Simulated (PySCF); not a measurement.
# InH2(SiH3): 2 charge schemes on one density

Compound: InH2(SiH3).
Structure used (PBE0-D3(BJ)/def2-SVP), in Å, numbered top down from 1:
```xyz
7
H5InSi angstrom
In     0.7246    1.2661    0.0127
H      2.4613    1.2962    0.0428
H     -0.1287    2.7784   -0.0409
Si    -0.5614   -0.9807    0.0126
H     -1.9118   -0.8599    0.6477
H      0.1871   -2.0635    0.7257
H     -0.7710   -1.4366   -1.4006
```

Density: PBE0/pcSseg-1 (def2-TZVP on In) (PySCF); schemes: Mulliken and ESP-fitted. Geometry: PBE0-D3(BJ)/def2-SVP; no solvent, vibrations or thermal averaging. Atoms past krypton carry effective core potentials; spin–orbit coupling is left out.

Problem. What partial charge does each atom carry?

Solution. In e:

```json
{"atom": "In1", "environment": "indium bonded to Si and 2 H", "Mulliken": "+0.222", "ESP-fitted": "+0.722"}
{"atom": "H2", "environment": "hydrogen on In1", "Mulliken": "-0.107", "ESP-fitted": "-0.260"}
{"atom": "H3", "environment": "hydrogen on In1", "Mulliken": "-0.107", "ESP-fitted": "-0.260"}
{"atom": "Si4", "environment": "silicon bonded to In and 3 H", "Mulliken": "+0.182", "ESP-fitted": "-0.206"}
{"atom": "H5", "environment": "hydrogen on Si4", "Mulliken": "-0.062", "ESP-fitted": "0.000"}
{"atom": "H6", "environment": "hydrogen on Si4", "Mulliken": "-0.062", "ESP-fitted": "-0.001"}
{"atom": "H7", "environment": "hydrogen on Si4", "Mulliken": "-0.066", "ESP-fitted": "+0.005"}
```

Mean size of the charges over all atoms: ESP-fitted 0.208 e, Mulliken 0.115 e. Each set sums to the total charge, 0, to within 0.001 e. The Mulliken scheme counts on each atom the diagonal of the density matrix times the overlap matrix over that atom's basis functions. The ESP scheme fits charges at the nuclei, held to the total charge, to the electrostatic potential on points at 1.4 to 2.0 times the van der Waals radii.

Lowest charge. All schemes agree: Mulliken H2 and H3 (-0.107); ESP-fitted H2 and H3 (-0.260).

Highest charge. All schemes agree: Mulliken In1 (+0.222); ESP-fitted In1 (+0.722).

Problem. Sum the charges by element, for elements with more than one atom.

Solution. 
```
element  atoms  Mulliken  ESP-fitted
      H      5    -0.404      -0.516
```

These values come from a run that also computed NMR shieldings. On an Arm Neoverse V1 with one thread, no GPU, shared host, this took 3.9 s wall.
